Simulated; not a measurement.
`B[SiH](Br)N=C`. Charge 0, multiplicity 1.

```xyz
10

B    -0.354    1.517    1.202
Si   -0.082    0.716   -0.554
Br   -2.113    0.072    0.429
N     0.995   -0.573   -0.841
C     0.934   -1.813   -0.659
H     0.073    0.946    2.158
H    -0.884    2.581    1.285
H    -0.408    1.326   -1.860
H     1.802   -2.445   -0.872
H     0.037   -2.327   -0.288
```

(1) List the harmonic frequencies (cm⁻¹, unscaled) at PBE0-D4/def2-TZVP. (An estimate is asked.)

(2) Is this a minimum?

(3) Give the ideal-gas thermochemistry at 298.15 K and 1 bar (rigid rotor, harmonic oscillator; point group C1, symmetry number 1).

Results:

(1) Computed: 82, 115, 138, 241, 287, 341, 481, 613, 628, 656, 688, 768, 853, 897, 1119, 1127, 1209, 1519, 1787, 2266, 2600, 2705, 3007, 3093.

(2) Yes, all 24 modes are real.

(3) Zero-point energy 162.8 kJ/mol; H(298) − E = 184.6 kJ/mol; entropy 360.5 J/(mol·K), of which translation 171.3, rotation 116.9, vibration 72.2; G(298) − E = 77.1 kJ/mol. Modes under 100 cm⁻¹ are hindered rotations or soft bends, so the harmonic entropy is rough.

Wall times of runs on this molecule (10 atoms): PBE0-D4/def2-TZVP relaxation, 61 s; PBE0-D4/def2-TZVP vibrational analysis, 2.3 min. They ran on 4 threads (processor not recorded). The program was a development build.
